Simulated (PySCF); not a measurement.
Structure problem from calculated spectra and properties.

Formula: C4H13NSn.

* Dipole: 0.90 D [B3LYP/def2-SVPD]
* 13C NMR: chemical shifts (computed TMS as zero) by class: 34.9 (1 C), -7.6 (3 C) ppm [GIAO PBE0/pcSseg-1 (def2-TZVP on Sn)]
* NMR, other nuclei: isotropic shieldings of nuclei other than C and H, by class: 247 (1 N) ppm [GIAO PBE0/pcSseg-1 (def2-TZVP on Sn)]
* Polarisability: 101.1 au [B3LYP/def2-SVPD]
* Rotational structure: rotational constants A, B, C: 2.362, 1.531, 1.516 GHz [PBE0-D3(BJ)/def2-SVP]
* UV, strongest line: among the 10 lowest singlet transitions: S7 at 6.74 eV (184 nm, f = 0.071) [TDDFT B3LYP/def2-SVPD]
* 1H NMR: chemical shifts (computed TMS as zero) by class: 2.76 (3 H), 0.07 (9 H), -0.78 (1 H) ppm [GIAO PBE0/pcSseg-1 (def2-TZVP on Sn)]
* UV, first state: lowest singlet excitation: 4.84 eV (256 nm, f = 0.025) [TDDFT B3LYP/def2-SVPD]
* Triplet: lowest triplet excitation (Tamm–Dancoff): 4.58 eV [TDA B3LYP/def2-SVPD]

Electronic properties: PySCF, gas phase, density fitting. Levels stand in brackets. Geometry: PBE0-D3(BJ)/def2-SVP; no solvent, vibrations or thermal averaging. Atoms past krypton carry effective core potentials; spin–orbit coupling is left out. NMR classes are plain means over equivalent atoms (diastereotopic ones count apart unless rotation or inversion swaps them), as if these changed places fast.

Question: What is the compound? Reason from the data.

Answer: 4 carbons fall into 2 classes; from least to most shielded: carbon bonded to N and 3 H (34.9 ppm), carbon bonded to Sn and 3 H (-7.6 ppm, 3 C). Hydrogen classes from least to most shielded: 3 H on a carbon bonded to N and 3 H (2.76 ppm), 9 H on 3 like atoms (carbon bonded to Sn and 3 H) (0.07 ppm, a mean of values up to 0.5 ppm apart in this geometry), 1 H on a nitrogen bonded to C, Sn and H (-0.78 ppm). The other shieldings belong to: 247 ppm, nitrogen bonded to C, Sn and H. By its constants the optimised geometry is a nearly prolate symmetric top. Structure: `C[NH][Sn]([CH3])([CH3])[CH3]` (SnMe3(NHMe)). Computed isomers that give other values at the same levels: `[H][Sn]([H])([CH3])[NH]C(C)C` (rotational constant A: 4.200 GHz; this holds for the one conformer computed); `[H][Sn]([CH3])([CH3])[NH]CC` (rotational constant A: 3.360 GHz; this holds for the one conformer computed); `[H][Sn]([H])([H])[NH]C(C)(C)C` (rotational constant A: 4.234 GHz; this holds for the one conformer computed). The assignments are read from this structure; whether some other isomer fits the data as well wasn't checked. NMR values of atoms bound to Sn lack the spin–orbit term that these neighbours bring.

Wall time of the runs with 19 atoms in the input: PBE0/pcSseg-1 Sn:def2-TZVP NMR shielding, 94 s; TDDFT B3LYP/def2-SVPD, 1.9 min; PBE0-D3(BJ)/def2-SVP geometry optimisation (4 runs), 4.1 to 5.6 min each. They ran on one thread of AMD EPYC or Intel Xeon at 2.5 GHz. This isn't a like-for-like benchmark. The hosts were shared with other jobs.
